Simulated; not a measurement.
The californium ion Cf34+, configuration [Kr] 4d10 4f14 5s2 5p2.

Calculated with a radial shooting solver on a logarithmic mesh with Libxc functionals: Dirac Kohn-Sham, relativistic LDA (MacDonald-Vosko exchange, VWN5 correlation), spin-unpolarised, spherical densities, finite nucleus; open shells fill j = l - 1/2 first; Fermi nuclear charge, rms radius 5.84 fm (estimated from 0.836 A^(1/3) + 0.57 fm).

Energy parts (eV):
total: -882710.60
kinetic: 1118147.65
electron-nucleus: -2244606.34
Hartree: 254456.62
exchange-correlation: -10708.53

Orbitals (lengths in bohr, moments of r in powers of bohr; r(max) is where P^2 peaks):
orbital  occ.  eigenvalue (eV)    r(max)  <1/r>      <r^2>      <r>
1s1/2       2        -135082.9  0.007262  136.9  0.0002205  0.01247
2s1/2       2        -26738.62   0.04422  35.15   0.003207  0.05142
2p1/2       2        -25919.03   0.03094  35.15   0.002174  0.04123
2p3/2       4        -20738.85   0.04063  24.45   0.003327  0.05223
3s1/2       2        -7658.618    0.1250  12.73    0.02072   0.1340
3p1/2       2        -7277.562    0.1151  12.65    0.01844   0.1253
3p3/2       4        -6058.155    0.1342  9.802    0.02442   0.1449
3d3/2       4        -5457.420    0.1025  9.715    0.01812   0.1243
3d5/2       6        -5217.164    0.1074  9.177    0.01969   0.1300
4s1/2       2        -2753.164    0.2761  5.519    0.09335   0.2874
4p1/2       2        -2575.965    0.2710  5.419    0.09193   0.2840
4p3/2       4        -2239.933    0.3066  4.442     0.1165   0.3204
4d3/2       4        -1958.677    0.2923  4.285     0.1125   0.3128
4d5/2       6        -1896.925    0.3022  4.097     0.1197   0.3230
4f5/2       6        -1525.966    0.2508  3.879     0.1058   0.3027
4f7/2       8        -1508.451    0.2549  3.809     0.1089   0.3075
5s1/2       2        -1322.164    0.5437  2.722     0.3353   0.5484
5p1/2       2        -1244.076    0.5507  2.644     0.3469   0.5568
5p3/2       0        -1134.260    0.6080  2.304     0.4152   0.6095

The highest occupied level is 5p1/2 at -1244.1 eV. For comparison, the ionisation energy in NIST's Atomic Spectra Database is 1250 eV (theoretical). In exact Kohn-Sham theory the highest level is minus the ionisation energy, but local and semilocal functionals leave it too shallow, through self-interaction and a potential that decays too fast; potentials with the right tail come closer.

Beside tabulated values, note that spin-unpolarised runs miss the spin-polarisation part of the exchange energy of open shells.

The run behind this took 0.14 s (wall time) on one thread (processor not recorded).
